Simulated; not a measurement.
C$_{6}$H$_{6}$O, charge -1, doublet, at a GFN2-xTB geometry (a state made from the parent by changing its charge; the spin is typed, not shown lowest) (a gas-phase anion, which may not be bound at this level). Base run: CAM-B3LYP/def2-SVP.

The input:
Input:
```yaml
crystal:
  periodic: [false, false, false]
  atoms:
    - {symbol: O, position_ang: [2.30324766, -0.29044936, -0.28643210]}
    - {symbol: C, position_ang: [0.91161207, -0.12210984, -0.11657696]}
    - {symbol: C, position_ang: [0.08230356, -1.14396439, -0.51884983]}
    - {symbol: C, position_ang: [-1.35179185, -0.97435132, -0.34554535]}
    - {symbol: C, position_ang: [-1.82996128, 0.19529056, 0.21165716]}
    - {symbol: C, position_ang: [-0.99354446, 1.21468726, 0.61234545]}
    - {symbol: C, position_ang: [0.44236935, 1.05263351, 0.44230941]}
    - {symbol: H, position_ang: [2.70457944, 0.51868873, 0.04940787]}
    - {symbol: H, position_ang: [0.48497307, -2.04922457, -0.95231280]}
    - {symbol: H, position_ang: [-2.02104399, -1.76934461, -0.65687925]}
    - {symbol: H, position_ang: [-2.90810189, 0.31686675, 0.33928197]}
    - {symbol: H, position_ang: [-1.37718144, 2.13113254, 1.04953689]}
    - {symbol: H, position_ang: [1.12486915, 1.84236136, 0.75038290]}
basis:
  gaussian:
    orbitals: def2-SVP
hamiltonian:
  xc: cam_b3lyp
total_charge: -1
magnetization: {spin_polarized: true, initial_magnetization: 1}
```

Each row names what was changed in the base input (with any setting that the change needs).

| change | ΔE vs base (mEh) |
|---|---|
| base | 0.000 |
| lower_state_search = light | 0.000 |
| final_grid = 14, 28, 59 | 0.000 |
| lower_state_search = off | 0.000 |
| nuclear_model = gaussian | 0.031 |
| point_charge = charge:1.0 position_ang:2.7674, -4.0496, -3.023 | -98.033 |
| final_grid = 4, 8, 17 | 0.169 |
| point_charge = charge:0.5 position_ang:-5.7087, -1.4348, 1.5794 | -46.874 |
| final_grid = 10, 20, 41 | 0.000 |
| lower_state_search = full | 0.000 |
| point_charge = charge:-1.0 position_ang:0.9018, -3.4633, -4.5858 | 89.748 |

A gas-phase anion may not be bound at this level; its values then depend on the basis.
